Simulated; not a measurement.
# Molecular dynamics of F₃HOZr

Input:

```yaml
crystal:
  periodic: [false, false, false]
  atoms:
    - { symbol: Zr, position_ang: [-0.085245, -0.02626, -0.049885] }
    - { symbol: O, position_ang: [-0.35183, -0.108719, 1.838563] }
    - { symbol: H, position_ang: [-0.486637, -0.151427, 2.787537] }
    - { symbol: F, position_ang: [1.787374, -0.001336, -0.440965] }
    - { symbol: F, position_ang: [-0.8925, 1.560154, -0.751249] }
    - { symbol: F, position_ang: [-0.878763, -1.553812, -0.884801] }
basis:
  gaussian: { orbitals: def2-SVP }
hamiltonian:
  xc: b3lyp
  dispersion: d4
md:
  timestep: 0.25
  n_steps: 300
  ensemble: nvt_langevin
  temperature: 500.0
  initial_velocities: maxwell_boltzmann
  seed: 858830
  friction: 0.05
```

Launched with:

```bash
$ dft run input.yaml --threads 1 --pin off --max-ram 2048MiB --backend cpu --events-out ev --progress --plain --runs-dir out
```

It starts from a relaxed structure.

Output, in part (step lines, the closing report, with atoms numbered from 0):

```
md step     0: t =     0.00 fs  T =   416.7 K  F+E_penalty+E_count = -11495.78822807 eV  E_kin = 0.323150 eV  (27 SCF iters)
[... lines left out ...]
Total energy: -11495.64748494 eV, -422.4572530420 hartree
Atom 0 at    -0.018999     0.091094    -0.201742 Å, force     0.422549    -2.134417    -0.652837 eV/Å
Atom 1 at    -0.197225    -0.512025     1.616996 Å, force     0.124296     0.573369     0.484495 eV/Å
Atom 2 at     0.023800    -0.249499     2.524548 Å, force    -0.167275    -0.260314    -0.239372 eV/Å
Atom 3 at     1.855061     0.358072    -0.529514 Å, force    -0.256060     0.061030     0.016936 eV/Å
Atom 4 at    -0.951680     1.656725    -0.665423 Å, force    -0.490459     0.869139    -0.077216 eV/Å
Atom 5 at    -0.687926    -1.411830    -1.257094 Å, force     0.366949     0.891192     0.467995 eV/Å
Dipole moment:     0.017413     0.200447     0.546469 e Å
```

The steps, from the saved trajectory:

```tsv
time (fs)	T (K)	potential energy less start (eV)
0	417	0.000
2.5	442	0.027
5	456	0.022
7.5	637	0.030
10	701	0.037
12.5	652	0.037
15	457	0.062
17.5	569	0.086
20	611	0.095
22.5	732	0.104
25	782	0.099
27.5	555	0.094
30	586	0.086
32.5	522	0.111
35	471	0.145
37.5	446	0.175
40	435	0.192
42.5	367	0.223
45	355	0.223
47.5	525	0.187
50	616	0.113
52.5	633	0.108
55	488	0.146
57.5	373	0.147
60	443	0.145
62.5	408	0.140
65	595	0.147
67.5	565	0.151
70	657	0.143
72.5	750	0.136
75	444	0.141
```

The run went to its last step. A run of 0.075 ps of so small a system gives no equilibrium averages.

The same pairs are bonded in the first frame and the last. Pairs count as bonded within 1.25 times the sum of covalent radii (0.12 Å more for H–H).

Last frame:

```xyz
6
Properties=species:S:1:pos:R:3
Zr -0.019 0.091 -0.202
O -0.197 -0.512 1.617
H 0.024 -0.249 2.525
F 1.855 0.358 -0.529
F -0.952 1.657 -0.665
F -0.688 -1.412 -1.257
```

The run took 24 min on 1 thread of Arm Neoverse V1, on a shared host, peak memory 0.19 GiB.
